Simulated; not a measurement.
Question: Name a neutral molecule of Al, C, O and H with LUMO energy (B3LYP/def2-TZVPP) between -2.30 and -2.00 eV and HOMO energy (PBE/def2-TZVPP) between -5.85 and -5.55 eV (PBE0-D4/def2-TZVP geometry).

Answer: `[CH3][Al]([OH])[AlH2]` (-2.29 eV, -5.61 eV). Other molecules can fit too; these were computed, each in one conformer that needn't be the lowest.

B3LYP here is the variant with VWN-RPA as its local correlation; programs differ in this.

Wall-clock time of a run on this molecule: PBE0-D4/def2-TZVP relaxation, 3.6 min. It ran on 2 threads of Arm Neoverse V1. Shared host; development build.
